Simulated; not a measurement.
Problem. Predict a relaxed structure of V(NEt2)Me3 (C7H19NV), charge 0, doublet, at PBE-D4/def2-SVP.

Solution. 
```xyz
28

V     0.792    0.260    0.929
N    -0.280   -0.226   -0.464
C    -1.183   -1.371   -0.403
C    -2.660   -0.997   -0.231
C    -0.356    0.631   -1.643
C     0.297    0.022   -2.891
H    -0.862   -2.010    0.447
H    -1.056   -2.004   -1.314
H    -2.804   -0.387    0.684
H    -3.046   -0.415   -1.092
H    -3.283   -1.910   -0.143
H    -1.418    0.897   -1.860
H     0.150    1.591   -1.399
H     1.367   -0.199   -2.700
H    -0.198   -0.924   -3.195
H     0.231    0.723   -3.749
C     1.414   -1.297    2.077
H     2.051   -0.938    2.916
H     1.974   -2.059    1.490
H     0.504   -1.771    2.509
C    -0.431    1.449    2.031
H     0.217    1.787    2.875
H    -1.306    0.907    2.453
H    -0.794    2.345    1.480
C     2.442    1.310    0.367
H     3.095    1.463    1.256
H     2.112    2.311    0.007
H     3.031    0.812   -0.434
```
The metal has 4 neighbours: N 1.82 Å, C 2.03 Å, C 2.03 Å, C 2.04 Å. This is one stationary point.

The PBE-D4/def2-SVP relaxation behind this (28 atoms in its input) took 1.8 min on 6 threads of Intel Xeon at 2.5 GHz. Command: `dft run in.yaml --threads 6 --pin off --events-out ev --progress --plain --max-ram 7833MiB`. The host was shared with other jobs. The program was a development build.
